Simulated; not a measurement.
Program: an electronic-structure code.

Input:

```yaml
crystal:
  periodic: [false, false, false]
  atoms:
    - { symbol: O, position_ang: [-1.359202, 0.408372, 1.413221] }
    - { symbol: Si, position_ang: [-0.936212, 0.89173, -0.115756] }
    - { symbol: Sn, position_ang: [1.02333, -0.683127, -0.715241] }
    - { symbol: Cl, position_ang: [1.356086, -1.426574, 1.546203] }
    - { symbol: H, position_ang: [-0.68543, -0.12391, 1.865706] }
    - { symbol: H, position_ang: [-2.087772, 0.725179, -1.046152] }
    - { symbol: H, position_ang: [-0.467601, 2.308926, -0.177883] }
    - { symbol: H, position_ang: [0.710497, -2.116339, -1.599589] }
    - { symbol: H, position_ang: [2.534805, -0.030557, -1.187609] }
basis:
  gaussian: { orbitals: def2-SVP }
hamiltonian:
  xc: pbe0
neb:
  order_check: false
  images: 7
  f_tol: 0.05
  max_iterations: 8
  max_displacement: 0.5
  optimiser: lbfgs
  final_atoms:
    - { symbol: O, position: [-1.69530606, -0.12535752, 1.09134582] }
    - { symbol: Si, position: [-0.74439771, 0.78630332, 0.06859052] }
    - { symbol: Sn, position: [1.14891484, -0.7898156, -0.65438294] }
    - { symbol: Cl, position: [2.66468521, -0.8792029, 1.16743122] }
    - { symbol: H, position: [-2.3664581, 0.33771336, 1.60231046] }
    - { symbol: H, position: [-1.50034713, 1.25857551, -1.13636673] }
    - { symbol: H, position: [-0.17059476, 1.99127481, 0.74509015] }
    - { symbol: H, position: [0.67067242, -2.41097978, -0.92692206] }
    - { symbol: H, position: [2.08133229, -0.2148112, -1.97419645] }
  initial_path: idpp
```

Run as:

```bash
$ dft run input.yaml --threads 2 --pin off --max-ram 3072MiB --backend cpu --events-out ev --progress --plain --runs-dir out
```

Task: Does this input run?

Result: The input was rejected before any iteration.

```
Error: 9 input errors — fix all and re-run
  1. invalid value for `neb.final_atoms`: atom 0 takes position alone, and under basis.gaussian position_ang alone
  2. invalid value for `neb.final_atoms`: atom 1 takes position alone, and under basis.gaussian position_ang alone
  3. invalid value for `neb.final_atoms`: atom 2 takes position alone, and under basis.gaussian position_ang alone
  4. invalid value for `neb.final_atoms`: atom 3 takes position alone, and under basis.gaussian position_ang alone
  5. invalid value for `neb.final_atoms`: atom 4 takes position alone, and under basis.gaussian position_ang alone
  6. invalid value for `neb.final_atoms`: atom 5 takes position alone, and under basis.gaussian position_ang alone
  7. invalid value for `neb.final_atoms`: atom 6 takes position alone, and under basis.gaussian position_ang alone
  8. invalid value for `neb.final_atoms`: atom 7 takes position alone, and under basis.gaussian position_ang alone
  9. invalid value for `neb.final_atoms`: atom 8 takes position alone, and under basis.gaussian position_ang alone
```

Run time: the PBE0/def2-SVP path search behind this (9 atoms in its input) lasted 0.03 s of wall time on 2 threads of Intel Xeon Platinum 8488C (Sapphire Rapids). The host was shared, so the time is rough. The program was a development build.
